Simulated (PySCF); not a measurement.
Spectrum to structure. The calculation used PySCF, TDDFT B3LYP/def2-SVPD, vertical, gas phase, core orbitals frozen in the response. Geometries: PBE0-D3(BJ)/def2-SVP, one conformer each.

```tsv
state	E (eV)	f
S1	8.29	0.0063
S2	8.38	0.0062
S3	8.47	0.026
S4	8.77	0.0041
S5	9.06	0.0018
S6	9.11	0.022
S7	9.14	0.0010
S8	9.24	0.012
S9	9.25	0.0012
S10	9.34	0.0011
```

Triplets computed (Tamm–Dancoff): 8.11, 8.26, 8.28, 8.57 eV.

Orbital energies (eV): HOMO-3 -9.74, HOMO-2 -9.42, HOMO-1 -9.27, HOMO -9.24, LUMO -0.02, LUMO+1 0.79, LUMO+2 0.90.

Question: Which candidate is it? All have the formula C6H8F4.
A. `FC(F)[C@@H]1[C@H](F)CC[C@@H]1F`
B. `FC/C=C/CCC(F)(F)F`
C. `[C@H]1(CC[C@@H]([C@H]1C(F)F)F)F`
D. `FC/C=C\CCC(F)(F)F`
E. `C/C(=C\CF)CC(F)(F)F`

Answer: A. Its S1 lies at 8.29 eV; the nearest of the others has S1 at 8.57 eV. S1 is HOMO→LUMO (96%). Löwdin shares by element: HOMO (one of a set within 0.03 eV) fluorine 41% or more, carbon 28% or more (atoms not listed hold the other 31%); LUMO hydrogen 34% or more, carbon 10% or more (atoms not listed hold the other 56%). At the same level the other candidates give, for their lowest levels:
- `FC/C=C/CCC(F)(F)F`: 6.80 eV (f 0.007); 7.13 eV (f 0.237); 7.18 eV (f 0.295); 7.42 eV (f 0.003); 7.75 eV (f 0.002); T1 4.41 eV; HOMO -7.42, LUMO -0.28 eV
- `C/C(=C\CF)CC(F)(F)F`: 6.69 eV (f 0.274); 6.89 eV (f 0.161); 7.33 eV (f 0.010); 7.58 eV (f 0.004); 7.66 eV (f 0.012); T1 4.23 eV; HOMO -7.49, LUMO -0.67 eV
- `FC(F)[C@H]1[C@H](F)CC[C@@H]1F`: 8.57 eV (f 0.012); 8.72 eV (f 0.005); 8.82 eV (f 0.012); 8.88 eV (f 0.018); 8.91 eV (f 0.016); T1 8.37 eV; HOMO -9.13, LUMO 0.30 eV
- `FC/C=C\CCC(F)(F)F`: 6.72 eV (f 0.172); 6.96 eV (f 0.149); 7.28 eV (f 0.046); 7.49 eV (f 0.012); 7.57 eV (f 0.016); T1 4.30 eV; HOMO -7.46, LUMO -0.51 eV

Cost: 5 timed runs behind this (TDDFT B3LYP/def2-SVPD; inputs of 18 atoms) took 92 s to 6.6 min of wall time each (median 4.2 min), on one thread of Arm Neoverse N1 or Intel Xeon 6975P-C. The hosts were shared with other jobs.
